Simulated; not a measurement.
Reactions of C2H8GaNO (`C[O][Ga]([CH3])[NH2]`).

Program: an electronic-structure code. Geometries: PBE0-D4/def2-TZVP. ΔE: electronic, gas phase. CCSD(T)/CBS is the MP2 limit (def2-TZVPP, def2-QZVPP) plus CCSD(T) − MP2 in def2-TZVPP, frozen cores. This one scheme is used for every species. DFT in def2-TZVPP. For Br, Ga, V outer-core shells are correlated without core-valence functions, which leaves a few kJ/mol of doubt a bond. Scalar relativity is left out up to krypton. One conformer a species, not always the lowest.

```
                                                                                               reaction  B2PLYP (kJ/mol)  PBE-D4 (kJ/mol)  CCSD(T)/CBS(def2) (kJ/mol)
                                          `C[O][Ga]([CH3])[NH2]` + HCl → `[CH3][Ga]([NH2])[Cl]` + CH₃OH              -73              -73                         -71
                               `C[O][Ga]([CH3])[NH2]` + `FC1NCO1` → `CN1COC1F` + `[CH3][Ga]([NH2])[OH]`              -40              -40                         -44
                              `C[O][Ga]([CH3])[NH2]` + `OC[SiH2]Br` → `C[O][GaH][CH3]` + `N[SiH](Br)CO`              -24              -29                         -20
`C[O][Ga]([CH3])[NH2]` + `[NH]=[V]([OH])([OH])[F]` → `C[O][Ga]([CH3])[F]` + `[NH]=[V]([NH2])([OH])[OH]`               22               29                          22
                              `C[O][Ga]([CH3])[NH2]` + `N=C=CCF` → `[CH3][Ga]([NH2])[CH2]F` + `COC=C=N`              151              137                         151
  `C[O][Ga]([CH3])[NH2]` + `[O]=[V]([OH])([OH])[F]` → `C[O][V](=[O])([OH])[F]` + `[CH3][Ga]([NH2])[OH]`              -25              -21                         -23
```

Largest T1 diagnostic: 0.032, for `[O]=[V]([OH])([OH])[F]`, so its coupled-cluster energy is less sure.

Wall times of runs on species here (2 to 13 atoms): PBE-D4/def2-TZVPP single point (18 runs), 0.25 to 15 s each on 2 to 4 threads, plus one NVIDIA H100 GPU for 2 of the runs; PBE0-D4/def2-TZVP vibrational analysis (15 runs), 1.5 s to 7.5 min each on 2 to 4 threads, plus one NVIDIA H100 GPU for 3 of the runs. They ran on various AMD EPYC, Arm Neoverse and Intel Xeon processors (where recorded). Some hosts and some GPUs were shared with other jobs. The program was a development build.
